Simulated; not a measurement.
Reactions of `NCC[SiH2]F`.

Isolated molecules relaxed with PBE0-D4/def2-TZVP; ΔE leaves out vibrations. CBS: MP2 limit from def2 TZ/QZ plus the TZ coupled-cluster correction, frozen cores. This one scheme is used for every species. DFT in def2-TZVPP. def2 core potentials past Kr. For Ge, Te outer-core shells are correlated without core-valence functions, which leaves a few kJ/mol of doubt a bond. Scalar relativity is left out up to krypton. Each species was taken in one conformer, which may not be the lowest.

```
                                                 reaction  B2PLYP (kJ/mol)  PBE-D4 (kJ/mol)  r2SCAN-D4 (kJ/mol)  CCSD(T)/CBS(def2) (kJ/mol)
`NCC[SiH2]F` + `O[SiH](O)F` → `NCO[SiH](O)F` + `C[SiH2]F`                8                9                   7                          17
      `NCC[SiH2]F` + `C=C(S)S` → `C=C(S)S[SiH2]F` + `CCN`              -64              -68                 -67                         -66
        `NCC[SiH2]F` + GeH₄ → `NC[CH2][GeH3]` + `F[SiH3]`               20               24                  25                          17
      `NCC[SiH2]F` + `NC(O)O` → `NC(O)(O)[SiH2]F` + `CCN`               29               23                  27                          30
          `NCC[SiH2]F` + `OBCl` → `NCB(O)Cl` + `C[SiH2]F`              -37              -39                 -41                         -36
                  `NCC[SiH2]F` + NH₃ → `NCCN` + `F[SiH3]`               72               75                  78                          77
    `NCC[SiH2]F` + `N[SiH2]S` → `N[SiH2]S[SiH2]F` + `CCN`              -76              -81                 -81                         -77
                `NCC[SiH2]F` + H–F → `FC[SiH2]F` + CH₃NH₂               69               72                  72                          86
             `NCC[SiH2]F` + H₂Te → `F[SiH2][TeH]` + `CCN`              -62              -66                 -63                         -62
              `NCC[SiH2]F` + CH₃NH₂ → `CN[SiH2]F` + `CCN`              -79              -71                 -76                         -76
```

Largest T1 diagnostic: 0.013, for `C=C(S)S[SiH2]F`.

Wall-clock times of runs on species here (2 to 13 atoms): PBE-D4/def2-TZVPP single point (24 runs), 0.2 to 7 s each; r2SCAN-D4/def2-TZVPP single point (24 runs), 0.5 to 11 s each; PBE0-D4/def2-TZVP relaxation (24 runs), 0.76 s to 1.7 min each; PBE0-D4/def2-TZVP vibrational analysis (19 runs), 1.2 s to 3.2 min each. They ran on 2 to 4 threads of various AMD EPYC, Arm Neoverse and Intel Xeon processors (where recorded). Some hosts were shared, and the program was a development build.
